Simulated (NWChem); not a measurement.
Species: C₄H₄N₂; SMILES C=C/N=C\C#N

```xyz
10

C     -0.5573    -2.4812     0.0011
C     -0.4125    -1.1487    -0.0015
N      0.8695    -0.5979    -0.0006
C      1.0355     0.6758     0.0003
C     -0.0145     1.6703     0.0003
N     -0.8483     2.4820     0.0003
H      0.3129    -3.1301     0.0037
H     -1.5409    -2.9391     0.0008
H     -1.2800    -0.4844    -0.0043
H      2.0519     1.0678     0.0010
```
Atoms are numbered in this order, from 1.

Program: NWChem. Medium grid unless said otherwise, to which SCAN and Minnesota functionals are sensitive. Coordinates come from a B3LYP/6-31G* (spherical d) optimisation. Total energies of different functionals are on different scales.

```
level                  energy (Ha)  highest occupied level (eV)  orbital gap (eV)  dipole (D)
---------------------  -----------  ---------------------------  ----------------  ----------
PBE/def2-SVP             -263.7477                        -6.70              3.28        2.22
B3LYP/def2-SVP           -264.0708                        -7.58              4.88        2.22
PBE0/def2-SVP            -263.7538                            …                 …        2.24
BLYP/def2-SVP            -263.9847                        -6.55              3.35        2.20
Hartree-Fock/def2-SVP    -262.4339                        -9.92             11.17        2.30
r2SCAN/def2-SVP          -263.9096                        -7.06              3.65        2.34
```

Q: Some entries are withheld; supply them.

A: 
- PBE0/def2-SVP, highest occupied level (eV): -7.85
- PBE0/def2-SVP, orbital gap (eV): 5.27
